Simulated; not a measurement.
Two members of one family (Oligo(thienothiophene), silylethynyl ends), computed with an electronic-structure code in the gas phase. The two geometries come from different levels. Binding counts from free atoms in the multiplicity of their measured ground term, without zero-point energy. Sets without diffuse functions give affinities that are too small. A dash marks a value that wasn't run or was left out as unsound. The structures are stationary points that may keep the symmetry of their start.

First: C[Si](C)(C)C#Cc1cc2sc(-c3cc4sc(-c5cc6sc(-c7cc8sc(C#C[Si](C)(C)C)cc8s7)cc6s5)cc4s3)cc2s1 (singlet, charge 0, PBE-D4/def2-SVP geometry).

Cartesian coordinates in Å:
```
C -11.299 12.036 -1.882
Si -9.698 12.584 -1.040
C -10.044 13.217 0.708
C -8.832 13.917 -2.063
C -8.580 11.117 -0.914
C -7.818 10.145 -0.811
C -6.961 9.036 -0.704
C -5.803 8.905 0.071
C -5.211 7.632 -0.090
S -3.801 6.842 0.561
C -4.142 5.375 -0.369
C -3.258 4.243 -0.264
C -2.084 4.122 0.485
C -1.490 2.849 0.325
S -0.064 2.069 0.948
C -0.421 0.590 0.042
C 0.455 -0.550 0.125
C 0.310 -1.787 -0.511
C 1.370 -2.665 -0.195
S 1.785 -4.298 -0.631
C 3.255 -4.236 0.355
C 4.130 -5.379 0.430
C 5.254 -5.546 1.242
C 5.868 -6.805 1.037
S 7.251 -7.621 1.705
C 6.953 -9.044 0.685
C 7.810 -10.156 0.766
C 8.568 -11.133 0.843
Si 9.693 -12.596 0.941
C 8.839 -13.951 1.946
C 11.294 -12.053 1.786
C 10.036 -13.199 -0.817
C 5.828 -8.876 -0.129
C 5.224 -7.615 0.074
S 3.840 -6.794 -0.594
C 3.402 -3.000 0.991
C 2.338 -2.124 0.680
S 1.920 -0.489 1.117
C -1.599 0.711 -0.705
C -2.193 1.982 -0.541
S -3.620 2.762 -1.166
C -5.299 5.504 -1.140
C -5.899 6.777 -0.981
S -7.306 7.563 -1.633
H -11.803 11.240 -1.298
H -11.099 11.642 -2.898
H -12.000 12.892 -1.976
H -10.537 12.436 1.322
H -10.710 14.104 0.677
H -9.104 13.509 1.217
H -9.475 14.818 -2.155
H -7.877 14.223 -1.590
H -8.605 13.550 -3.084
H -5.432 9.714 0.712
H -1.689 4.933 1.110
H -0.532 -2.027 -1.171
H 5.598 -4.786 1.956
H 9.486 -14.848 2.022
H 7.884 -14.254 1.472
H 8.613 -13.600 2.974
H 12.000 -12.907 1.866
H 11.096 -11.675 2.810
H 11.793 -11.247 1.213
H 10.708 -14.083 -0.802
H 9.096 -13.490 -1.328
H 10.522 -12.406 -1.421
H 5.487 -9.651 -0.827
H 4.252 -2.756 1.640
H -1.994 -0.094 -1.336
H -5.678 4.703 -1.789
```

| level | HOMO (eV) | LUMO (eV) | gap (eV) | vertical IE (eV) | vertical EA (eV) | vertical triplet (eV) | binding per atom (eV) |
| --- | --- | --- | --- | --- | --- | --- | --- |
| PBE-D4/def2-SVP | -4.51 | -3.03 | 1.48 | 5.75 | 1.90 | 1.37 | 5.18 |
| r2SCAN-D4/def2-SVP | -4.71 | -3.12 | 1.58 | – | – | – | 5.00 |
| PBE0-D4/def2-SVP | -5.27 | -2.62 | 2.65 | 6.12 | 1.85 | 1.63 | 5.06 |

Second: C46H30S12Si2 (singlet, charge 0, r2SCAN-D4/def2-SVP geometry).

```xyz
90

C    19.118   -5.390  -10.542
Si   17.759   -6.620  -10.961
C    18.204   -8.338  -10.345
C    17.445   -6.648  -12.814
C    16.219   -6.072  -10.108
C    15.204   -5.682   -9.530
C    14.045   -5.241   -8.875
C    13.796   -3.987   -8.322
C    12.513   -3.922   -7.745
S    11.605   -2.696   -6.918
C    10.235   -3.787   -6.715
C     9.055   -3.325   -6.038
C     8.805   -2.063   -5.508
C     7.531   -1.992   -4.911
S     6.630   -0.759   -4.088
C     5.272   -1.856   -3.839
C     4.106   -1.398   -3.137
C     3.818   -0.114   -2.683
C     2.580   -0.064   -2.013
S     1.665    1.177   -1.216
C     0.387    0.033   -0.805
C    -0.755    0.472   -0.055
C    -1.088    1.765    0.342
C    -2.283    1.788    1.088
S    -3.223    3.022    1.863
C    -4.399    1.837    2.429
C    -5.532    2.238    3.218
C    -6.550    1.424    3.710
C    -7.490    2.160    4.455
S    -8.946    1.770    5.315
C    -9.170    3.455    5.788
C   -10.302    3.824    6.591
C   -11.311    3.005    7.086
C   -12.255    3.735    7.840
S   -13.703    3.337    8.703
C   -13.929    5.024    9.179
C   -15.031    5.388    9.966
C   -16.004    5.695   10.655
Si  -17.442    6.192   11.698
C   -18.672    7.118   10.620
C   -16.812    7.302   13.077
C   -18.224    4.636   12.402
C   -12.918    5.846    8.682
C   -11.980    5.112    7.930
S   -10.529    5.508    7.064
C    -8.156    4.270    5.293
C    -7.214    3.536    4.545
S    -5.756    3.923    3.689
C    -4.069    0.547    2.022
C    -2.879    0.527    1.269
S    -1.938   -0.712    0.503
C     0.669   -1.248   -1.273
C     1.904   -1.296   -1.949
S     2.825   -2.541   -2.732
C     5.519   -3.117   -4.374
C     6.794   -3.187   -4.974
S     7.697   -4.422   -5.790
C    10.483   -5.040   -7.265
C    11.768   -5.112   -7.845
S    12.672   -6.337   -8.669
H    18.852   -4.375  -10.877
H    19.297   -5.351   -9.455
H    20.064   -5.672  -11.033
H    19.124   -8.701  -10.834
H    18.375   -8.339   -9.257
H    17.399   -9.059  -10.560
H    16.631   -7.345  -13.068
H    18.349   -6.970  -13.358
H    17.162   -5.650  -13.184
H    14.529   -3.180   -8.352
H     9.523   -1.243   -5.560
H     4.486    0.735   -2.839
H    -0.483    2.638    0.091
H    -6.596    0.350    3.528
H   -11.349    1.930    6.902
H   -19.034    6.486    9.795
H   -19.546    7.439   11.212
H   -18.214    8.018   10.179
H   -16.324    8.203   12.670
H   -16.076    6.776   13.706
H   -17.642    7.629   13.725
H   -19.092    4.888   13.034
H   -17.506    4.073   13.020
H   -18.574    3.967   11.600
H   -12.892    6.919    8.874
H    -8.116    5.346    5.477
H    -4.667   -0.331    2.272
H     0.000   -2.096   -1.123
H     4.799   -3.935   -4.326
H     9.757   -5.854   -7.241
```

Task: What does the change do? Estimate second minus first.

Result: 
```csv
level,Δ HOMO (eV),Δ LUMO (eV),Δ gap (eV),Δ vertical IE (eV),Δ vertical EA (eV),Δ vertical triplet (eV),Δ binding per atom (eV)
PBE-D4/def2-SVP,0.08,-0.04,-0.12,-0.29,0.25,-0.09,0.13
r2SCAN-D4/def2-SVP,0.09,-0.04,-0.13,–,–,–,0.12
PBE0-D4/def2-SVP,0.10,-0.05,-0.15,-0.22,0.18,0.00,0.12
```

Wall-clock times: r2SCAN-D4/def2-SVP single point (2 runs, 70 to 90 atoms), 6.5 to 12 s each on one NVIDIA H100 GPU, with 4 to 11 threads; PBE-D4/def2-SVP single point (8 runs, 70 to 90 atoms), 6.5 to 15 s each on one NVIDIA H100 GPU, with 4 to 11 threads; PBE0-D4/def2-SVP single point (8 runs, 70 to 90 atoms), 10 to 39 s each on one NVIDIA H100 GPU, with 4 to 11 threads; PBE-D4/def2-SVP relaxation (70 atoms), 32 s on one NVIDIA H100 GPU, with 4 threads; r2SCAN-D4/def2-SVP relaxation (90 atoms), 39 s on one NVIDIA H100 GPU, with 11 threads. They ran on one NVIDIA H100 GPU, with 4 to 11 threads of AMD EPYC 7R13. Launch command of the longest: `dft run in.yaml --threads 11 --pin off --events-out ev --progress --plain --max-ram 174080MiB --backend cuda --devices 0, --max-vram 75GiB`. The times give a sense of scale, and aren't a controlled comparison. The hosts and some GPUs were shared with other jobs. The program was a development build.
